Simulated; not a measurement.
The cluster C₂₃⁻. The state is a doublet with charge -1. Geometry r2SCAN-D4/def2-SVP; atoms count from 1.

```tsv
atom	x (Å)	y (Å)	z (Å)
C1	3.1767	-1.5577	-1.5483
C2	1.0597	-0.5190	-0.5148
C3	0.0006	-0.0002	0.0011
C4	10.6217	-5.2108	-5.1391
C5	-3.1765	1.5568	1.5490
C6	6.3617	-3.1191	-3.0999
C7	2.1204	-1.0398	-1.0333
C8	-9.5379	4.6779	4.6225
C9	5.2946	-2.5959	-2.5808
C10	-2.1197	1.0391	1.0346
C11	-7.4153	3.6370	3.6034
C12	-8.4874	4.1630	4.1204
C13	-4.2409	2.0789	2.0666
C14	-5.2951	2.5965	2.5785
C15	4.2401	-2.0792	-2.0687
C16	7.4147	-3.6351	-3.6065
C17	-10.6220	5.2094	5.1410
C18	9.5373	-4.6777	-4.6229
C19	8.4869	-4.1611	-4.1227
C20	-6.3628	3.1201	3.0964
C21	-11.6854	5.7315	5.6481
C22	-1.0582	0.5189	0.5175
C23	11.6866	-5.7336	-5.6420
```

Single mean-field runs in def2-TZVP are fitted with def2-universal-jkfit. The charge -1 doublet is spin-contaminated (final ⟨S²⟩ up to 1.09, 0.75 for a pure state). The structure comes from a short search, and lower isomers may exist.

Question: Estimate the Mulliken populations from the PBE0/def2-TZVP orbitals of the program.

Answer: 
| atom | charge (e) | spin (α − β) |
| --- | --- | --- |
| C1 | -0.01 | 0.32 |
| C2 | -0.01 | 0.33 |
| C3 | -0.05 | -0.30 |
| C4 | 0.30 | -0.08 |
| C5 | -0.01 | 0.32 |
| C6 | -0.07 | -0.22 |
| C7 | -0.06 | -0.29 |
| C8 | 0.05 | 0.22 |
| C9 | 0.00 | 0.29 |
| C10 | -0.06 | -0.29 |
| C11 | 0.02 | 0.26 |
| C12 | -0.10 | -0.15 |
| C13 | -0.06 | -0.26 |
| C14 | 0.00 | 0.30 |
| C15 | -0.06 | -0.27 |
| C16 | 0.02 | 0.25 |
| C17 | 0.31 | -0.07 |
| C18 | 0.05 | 0.20 |
| C19 | -0.10 | -0.15 |
| C20 | -0.07 | -0.22 |
| C21 | -0.54 | 0.25 |
| C22 | -0.01 | 0.34 |
| C23 | -0.54 | 0.21 |
Mulliken values depend strongly on the basis.

Question: Where does the spin sit?

Answer: Summed by element: C 1.00, of 1 unpaired in all. Largest on single atoms: C22 0.34, C2 0.33, C5 0.32.

Question: And the Mayer bond orders between heavy atoms (over 0.3)?

Answer: C1–C7 1.93 (1.28 Å); C1–C15 1.82 (1.29 Å); C2–C3 1.89 (1.29 Å); C2–C7 1.85 (1.29 Å); C3–C22 1.89 (1.29 Å); C4–C18 1.89 (1.31 Å); C4–C23 1.06 (1.29 Å); C5–C10 1.93 (1.28 Å); C5–C13 1.82 (1.29 Å); C6–C9 1.79 (1.30 Å); C6–C16 2.01 (1.28 Å); C8–C12 2.05 (1.27 Å); C8–C17 1.89 (1.31 Å); C9–C15 1.97 (1.28 Å); C10–C22 1.85 (1.29 Å); C11–C12 1.75 (1.30 Å); C11–C20 2.01 (1.28 Å); C13–C14 1.97 (1.28 Å); C14–C20 1.79 (1.30 Å); C16–C19 1.75 (1.30 Å); C17–C21 1.06 (1.29 Å); C18–C19 2.05 (1.27 Å).
